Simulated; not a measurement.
Program: an electronic-structure code.

Input:

```yaml
crystal:
  periodic: [false, false, false]
  atoms:
    - { symbol: "N", position_ang: [-0.891151, 0.056426, 1.651657] }
    - { symbol: C, position_ang: [0.356849, 0.117383, 0.753061] }
    - { symbol: O, position_ang: [1.471529, 0.52932, 1.600767] }
    - { symbol: Si, position_ang: [0.924846, -1.581064, 0.011179] }
    - { symbol: "N", position_ang: [0.082236, 1.268135, -0.210738] }
    - { symbol: Si, position_ang: [-0.913002, 0.952339, -1.65817] }
    - { symbol: H, position_ang: [-1.712716, 0.107358, 0.981193] }
    - { symbol: H, position_ang: [-0.950061, -0.949651, 1.990348] }
    - { symbol: H, position_ang: [1.020526, 1.292069, 2.119717] }
    - { symbol: H, position_ang: [-0.186158, -2.178593, -0.696814] }
    - { symbol: H, position_ang: [1.324415, -2.469426, 1.079775] }
    - { symbol: H, position_ang: [2.023712, -1.393083, -0.910096] }
    - { symbol: H, position_ang: [1.040081, 1.586944, -0.512417] }
    - { symbol: H, position_ang: [-2.166664, 0.378934, -1.221035] }
    - { symbol: H, position_ang: [-1.137975, 2.22009, -2.316574] }
    - { symbol: H, position_ang: [-0.309365, 0.04012, -2.617555] }
magnetization:
  spin_polarized: true
basis:
  gaussian: { orbitals: STO-3G }
hamiltonian:
  xc: r2scan
  dispersion: d4
md:
  timestep: 0.5
  n_steps: 25
  ensemble: nvt_langevin
  temperature: 200.0
  initial_velocities: maxwell_boltzmann
  seed: 751116
  friction: 0.001
  dt: 0.5
```

Run as:

```bash
$ dft run input.yaml --threads 1 --pin off --max-ram 2048MiB --backend cpu --events-out ev --progress --plain --runs-dir out
```

Task: Does this input run?

Result: The program refused the input.

```
Error: YAML parse error: error: line 35 column 3: unknown field `dt`, expected one of timestep, n_steps, ensemble, temperature, temperature_schedule, friction, pressure, stress_2d, fix_cell, beads, quantum_up_to, nose_hoover, initial_velocities, initial_site_velocities, seed, constraints, density_extrapolation, masses
  --> <input>:35:3
   |
33 |   seed: 751116
34 |   friction: 0.001
35 |   dt: 0.5
   |   ^ unknown field `dt`, expected one of timestep, n_steps, ensemble, temperature, temperature_schedule, friction, pressure, stress_2d, fix_cell, beads, quantum_up_to, nose_hoover, initial_velocities, initial_site_velocities, seed, constraints, density_extrapolation, masses
```

The r2SCAN-D4/STO-3G dynamics run behind this (16 atoms in its input) lasted 0.02 s of wall time on one thread of Arm Neoverse V1. The host was shared with other jobs. The program was a development build.
